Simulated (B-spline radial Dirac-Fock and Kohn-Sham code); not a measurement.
## Subshell cross sections of Rn, photon energy 100 eV

System: neutral radon in the configuration 1s2 2s2 2p6 3s2 3p6 3d10 4s2 4p6 4d10 4f14 5s2 5p6 5d10 6s2 6p6.

The computed values come from a radial finite-basis atomic code: the independent-particle Dirac-Slater model, thresholds from Dirac-Fock. The asymmetry parameter β is from the dipole term alone. Kinetic energies are from the vacuum level.

```
  subshell  electrons  binding (eV)  kinetic (eV)  σ (kb)     β
O4 (5d3/2)          4         55.49         44.51    3470  1.08
O5 (5d5/2)          6         51.03         48.97    3990  1.42
   P1 (6s)          2         28.00         72.00    42.8  0.35
P2 (6p1/2)          2         13.75         86.25     105  1.16
P3 (6p3/2)          4          9.83         90.17     107  0.05
```

Branching ratios of the spin-orbit partners (statistical value in brackets): 5d 1.15 (1.50), 6p 1.02 (2.00).

At such low photon energies correlation between channels can change these cross sections by tens of per cent.
